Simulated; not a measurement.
Q: Method: scalar-relativistic Kohn-Sham, LB94 model potential, spin-polarised, spherical densities, finite nucleus; open shells are filled with parallel spins first (spin-orbit coupling, left out, can overturn this in heavy ions); Fermi nuclear charge, rms radius of each element as measured or else 0.836 A^(1/3) + 0.57 fm; computed with a radial shooting solver on a logarithmic mesh with Libxc functionals. Response by self-consistent Sternheimer equations with the Hartree and adiabatic LDA kernel, the relativistic mass of each level held fixed and spin-orbit coupling left out. For heavy and open-shell atoms this level of theory can miss by tens of per cent. Rank Po+, P+, Be2+, Li2+, La, Lu, Au+, Zn (NIST ground configurations) by static dipole polarisability, largest first.

A: La 151.0, Lu 87.91, Zn 28.20, Po+ 24.91, P+ 14.34, Au+ 12.61, Li2+ 0.05888, Be2+ 0.05388 bohr^3.

Time and hardware: 8 timed runs behind this took 0.05 to 1.5 s of wall time each (median 0.94 s), on one thread (processor not recorded).
